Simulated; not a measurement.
Trial structure: BaH2, start shape: linear.

```xyz
3

Ba     0.0000     0.0000     0.0000
H      0.0000     0.0000     2.4041
H      0.0000     0.0000    -2.4041
```
Charge 0, spin multiplicity 1.

**Question.** Describe the outcome of relaxing it with CCSD(T)/def2-TZVP with def2 ECPs, restricted, no frozen orbitals.

**Answer.** After 3 energy evaluations the energy has fallen by 0.00 kcal/mol and the intended bonds are there, in a shape that is linear. The end point (D∞h): saddle of order 2, 339i, 339i cm⁻¹. The lowest imaginary mode moves mainly H2, H3. The symmetry of the start probably held the run here.
Followed downhill from there, the structure relaxes by a further 7.25 kcal/mol and now the bonds are those of the previous point, in a shape that is bent, 116° (now against before: Ba–H 2.28 against 2.40 Å; sorted bond angles differing by up to 64°). The end point (C2v): minimum.

Final geometry:
```xyz
3

Ba     0.0000    -0.6764     0.0000
H      0.0000     0.5367     1.9268
H      0.0000     0.5367    -1.9268
```

Frozen orbitals beyond the core potentials: 0. Bonds are judged by distance (1.2 times the sum of covalent radii, 1.32 for bridging hydrogen, 1.5 where pieces are held stiffly; atoms across a flat four-ring of two O, N, S or halogen bridges, and doubly bridged s-block atoms, are not joined).
